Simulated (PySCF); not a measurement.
Two species compared at the same levels of theory.

First species: C9H10NP.
SMILES: `C#Cc1cccpc1N(C)C`

Second species: C₆H₆ClO₃P.
SMILES: `P(=O)(c1ccc(cc1)Cl)(O)O`

Levels: PBE0/pcSseg-1 for dipole moment, HOMO energy, LUMO energy and HOMO–LUMO gap; GFN2-xTB for rotational constant A and rotational constant C. Geometries: GFN2-xTB. All species are isolated and taken at one optimised geometry, non-relativistic unless stated; the electronic structure was computed with PySCF and density fitting.

The conformers computed, where there is a choice (atom-mapped SMILES and torsion angles):
- `[CH:1]#[C:2][c:3]1[cH:4][cH:5][cH:6][p:7][c:8]1[N:9]([CH3:10])[CH3:11]`: P7–C8–N9–C10 136°
- `[O:1]=[P:2]([OH:3])([OH:4])[c:5]1[cH:6][cH:7][c:8]([Cl:9])[cH:10][cH:11]1`: O1–P2–C5–C6 0°, H–O3–P2–O1 1°, H–O4–P2–O1 -3°

Values for the first species:

- Dipole moment: 1.56 D
- HOMO energy: -5.87 eV
- LUMO energy: -1.47 eV
- HOMO–LUMO gap: 4.40 eV
- Rotational constant A: 1.258 GHz
- Rotational constant C: 0.589 GHz

**Question.** Estimate the same properties for the second species, and the change in each.

**Answer.** 
```json
{"property": "dipole moment", "first": "1.56 D", "second": "0.80 D", "second less first": "-0.76 D"}
{"property": "HOMO energy", "first": "-5.87 eV", "second": "-7.59 eV", "second less first": "-1.72 eV"}
{"property": "LUMO energy", "first": "-1.47 eV", "second": "-1.23 eV", "second less first": "+0.24 eV"}
{"property": "HOMO–LUMO gap", "first": "4.40 eV", "second": "6.36 eV", "second less first": "+1.96 eV"}
{"property": "rotational constant A", "first": "1.258 GHz", "second": "2.541 GHz", "second less first": "+1.283 GHz"}
{"property": "rotational constant C", "first": "0.589 GHz", "second": "0.364 GHz", "second less first": "-0.225 GHz"}
```

On the first: In atomic units the dipole is 0.61 e·bohr (1 au = 2.5417 D).

On the second: The dipole matches unit charges of opposite sign 0.17 Å apart (1 e·Å = 4.8032 D). GFN2-xTB frequencies show an imaginary mode (99i cm⁻¹), so this geometry is no minimum at that level.

Time and hardware: of two timed runs behind this (PBE0/pcSseg-1 NMR shielding; inputs of 17 to 21 atoms), the shorter needed 58 s of wall time and the longer 2.4 min, on one thread (processor not recorded).
